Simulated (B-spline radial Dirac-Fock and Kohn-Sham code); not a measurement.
**Diagram lines of Fm⁺**

System: Fm⁺, 1s2 2s2 2p6 3s2 3p6 3d10 4s2 4p6 4d10 4f14 5s2 5p6 5d10 5f10 6s2 6p6 6d2 7s1 (an excited configuration).

These are calculated numbers from a radial finite-basis atomic code; the model is Dirac-Fock (average of configuration) total-energy differences with a finite nucleus, the Breit interaction including its frequency dependence, and self-energy and vacuum-polarisation corrections. A line energy is the difference of two single-hole energies; the list is a selection of electric-dipole transitions between resolved j subshells. The model has no electron correlation.

```csv
line,energy (eV),wavelength (Å)
K-N3,140533.6,0.088224
K-N2,140158.6,0.088460
K-M3,136502.6,0.090829
K-M2,135132.7,0.091750
K-L3,121052.2,0.10242
K-L2,115277.6,0.10755
L1-O3,27306.6,0.45404
L2-O4,26488.1,0.46808
L1-N3,26199.5,0.47323
L1-N2,25824.5,0.48010
L2-N4,25568.8,0.48490
L2-N1,24681.5,0.50234
L1-M3,22168.5,0.55928
L2-M4,21885.7,0.56651
L1-M2,20798.6,0.59612
L3-O5,20728.0,0.59815
L3-O1,20409.0,0.60750
L3-N5,19860.9,0.62426
L3-N4,19794.3,0.62636
L2-M1,19425.3,0.63826
```
